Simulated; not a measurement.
```yaml
crystal:
  periodic: [false, false, false]
  atoms:
    - {symbol: Sr, position_ang: [-1.205707, -1.198282, -3.612785]}
    - {symbol: O, position_ang: [-1.155232, -1.150032, -1.244665]}
    - {symbol: Sr, position_ang: [-1.281929, -1.278289, 1.201753]}
    - {symbol: O, position_ang: [-1.085089, -1.084591, 3.564441]}
    - {symbol: O, position_ang: [-1.088176, 1.088521, -3.562227]}
    - {symbol: Sr, position_ang: [-1.279752, 1.282734, -1.199151]}
    - {symbol: O, position_ang: [-1.148780, 1.153996, 1.246898]}
    - {symbol: Sr, position_ang: [-1.194440, 1.202588, 3.615075]}
    - {symbol: O, position_ang: [1.081492, -1.088867, -3.564197]}
    - {symbol: Sr, position_ang: [1.277116, -1.283207, -1.201434]}
    - {symbol: O, position_ang: [1.150878, -1.153816, 1.244682]}
    - {symbol: Sr, position_ang: [1.201795, -1.202086, 3.612662]}
    - {symbol: Sr, position_ang: [1.198961, 1.197949, -3.614957]}
    - {symbol: O, position_ang: [1.152545, 1.149686, -1.246951]}
    - {symbol: Sr, position_ang: [1.283977, 1.278578, 1.198873]}
    - {symbol: O, position_ang: [1.092322, 1.085099, 3.561993]}
basis:
  gaussian: {orbitals: STO-3G}
hamiltonian: {xc: {name: CAM-B3LYP}, dispersion: d4}
```

```sh
$ dft run in.yaml --threads 4 --pin off --events-out ev --progress --plain --max-ram 6963MiB
```

Question: Does this run fit into the memory that it is given?

Answer: No. It has 216 basis functions, and the program plans for 8 GiB where 7 GiB are given.

The run behind this (16 atoms in its input) lasted 3.6 s of wall time on 4 threads of Arm Neoverse V1. The host was shared, and the program was a development build.
